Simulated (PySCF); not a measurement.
# How methods differ on the ionisation energy of Hs⁶⁶⁺

Hs⁶⁶⁺ [Kr] 4d6 [4d3/2^4 4d5/2^2, M_J = 4] → Hs⁶⁷⁺ [Kr] 4d5 [4d3/2^4 4d5/2^1, M_J = 5/2], as a difference of total energies. All numbers are calculated (PySCF 2.14, the two-component X2C-1e Hamiltonian, in an even-tempered Gaussian basis (15 s from 13 bohr⁻², ratio 2.8; 14 p from 17 bohr⁻², ratio 2.8; 9 d from 17 bohr⁻², ratio 2.8; 3 f from 65 bohr⁻², ratio 3)). Correlated levels: [Ar] 3d10 frozen; the 86 highest virtual spinors dropped. "Screened" scales the spin-orbit matrix elements by Boettger's factors to mimic the two-electron term; Breit and QED terms are absent.

| method | ionisation energy (eV) |
| --- | --- |
| GHF (spin-free) | 4746.4 |
| GMP2 (spin-free) | 4746.8 |
| GHF (screened spin-orbit) | 4701.3 |
| GMP2 (screened spin-orbit) | 4700.9 |

Breit and QED terms and the two-electron picture change are absent.

The spin-free rows relax to the high-spin LS determinant and lack the spin-orbit shift.

The labels give the starting determinants; with spin-orbit coupling the two ends relaxed to ⟨J²⟩ = 20.00, ⟨L²⟩ = 14.41, ⟨S²⟩ = 3.03 and ⟨J²⟩ = 8.75, ⟨L²⟩ = 7.73, ⟨S²⟩ = 2.94.

For comparison: 4700 ± 40 eV (theoretical estimate listed by NIST; NIST Atomic Spectra Database, ionization energies).
